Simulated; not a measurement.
A set of 12 reactions (substitution), with CCSD(T)/CBS values in kJ/mol:

```csv
reaction,ΔE
`COCCCF` + `[SiH3][SeH]` → `FC[Se][SiH3]` + `CCOC`,18.0
`N=[CH][GaH][OH]` + `OCF` → `N=COCF` + `[OH][GaH2]`,17.4
`C=[CH][GeH2][CH2]F` + H–F → `C=CF` + `F[CH2][GeH3]`,68.1
`CC[SiH2][SbH2]` + `[OH][GeH3]` → `CC[O][GeH3]` + `[SiH3][SbH2]`,73.0
`C=CC=C(F)F` + `CCS` → `C=CSCC` + `C=C(F)F`,13.9
`CNCSC` + `C[O][Zn][OH]` → `C[O][Zn][O]C` + `CNCS`,71.5
`N[SiH2]CO` + `O[SiH2]O` → `OCO[SiH2]O` + `N[SiH3]`,37.1
`CSCS[SiH3]` + CH₃OH → `COCSC` + `[SiH3]S`,18.6
`C=CC(O)(F)F` + CH₃NH₂ → `C=CNC` + `OC(F)F`,13.8
`COCCCF` + H₂S → `FCCCS` + CH₃OH,-19.7
`OCCOCCO` + `[NH2][GeH3]` → `OC[NH][GeH3]` + `COCCO`,18.0
`Cc1ccnc(C)c1` + `N[SiH](N)F` → `CN[SiH](N)F` + `Cc1ccncc1`,58.8
```

Program: an electronic-structure code. Geometries: PBE0-D4/def2-TZVP. ΔE: electronic, gas phase. CBS: MP2 limit from def2 TZ/QZ plus the TZ coupled-cluster correction, frozen cores. This one scheme is used for every species. DFT in def2-TZVPP. B3LYP here is the variant with VWN-RPA as its local correlation; programs differ in this. Elements past krypton have def2 core potentials. For Ga, Ge, Sb, Se outer-core shells are correlated without core-valence functions, which leaves a few kJ/mol of doubt a bond. Scalar relativity is left out up to krypton. One conformer a species, not always the lowest.

Give the mean, mean absolute and largest difference (level minus CCSD(T)/CBS, kJ/mol) for: r2SCAN-D4, B3LYP-D4, ωB97X-V, B2PLYP, PBE, r2SCAN, PBE0, CCSD/def2-TZVPP, CCSD(T)/def2-TZVPP, HF/def2-QZVPP, MP2/def2-QZVPP, SCS-MP2/def2-QZVPP, HF/CBS(def2), CCSD/CBS(def2). (An estimate is asked.)

The program gave:
```csv
level,mean,mean absolute,largest
r2SCAN-D4,-5.7,6.8,-23.0
B3LYP-D4,-6.3,7.3,-20.3
ωB97X-V,-5.8,7.1,-21.1
B2PLYP,-5.3,6.7,-16.6
PBE,-7.3,8.3,-27.7
r2SCAN,-6.1,7.2,-24.7
PBE0,-5.5,6.5,-21.6
CCSD/def2-TZVPP,-2.5,5.0,-9.8
CCSD(T)/def2-TZVPP,-2.2,3.6,-7.2
HF/def2-QZVPP,-8.9,15.4,-28.9
MP2/def2-QZVPP,1.5,4.5,9.9
SCS-MP2/def2-QZVPP,-1.0,1.2,-3.6
HF/CBS(def2),-8.9,15.4,-29.1
CCSD/CBS(def2),-0.3,1.6,-2.8
```

The largest T1 diagnostic in the set is 0.017, for `C[O][Zn][OH]` (customary mark 0.02).

CCSD(T)/CBS is a level of theory with its own doubt, and the functionals carry their triple-zeta basis error, so these figures describe this set and don't rank the functionals.

Wall-clock times of runs on species here (2 to 17 atoms): PBE0-D4/def2-TZVPP single point (46 runs), 0.15 to 13 s each on 2 to 8 threads, plus one NVIDIA H100 GPU for 4 of the runs; wB97X-V/def2-TZVPP single point (46 runs), 0.4 to 14 s each on 2 to 8 threads, plus one NVIDIA H100 GPU for 4 of the runs; MP2/def2-QZVPP single point (37 runs), 4.3 to 48 s each on 2 to 8 threads, plus one NVIDIA H100 GPU for 5 of the runs; PBE0-D4/def2-TZVP vibrational analysis (35 runs), 1.2 s to 5.2 min each on 2 to 8 threads, plus one NVIDIA H100 GPU for one of the runs. They ran on various AMD EPYC, Arm Neoverse and Intel Xeon processors (where recorded). Some hosts and some GPUs were shared, so the times are rough. The program was a development build.
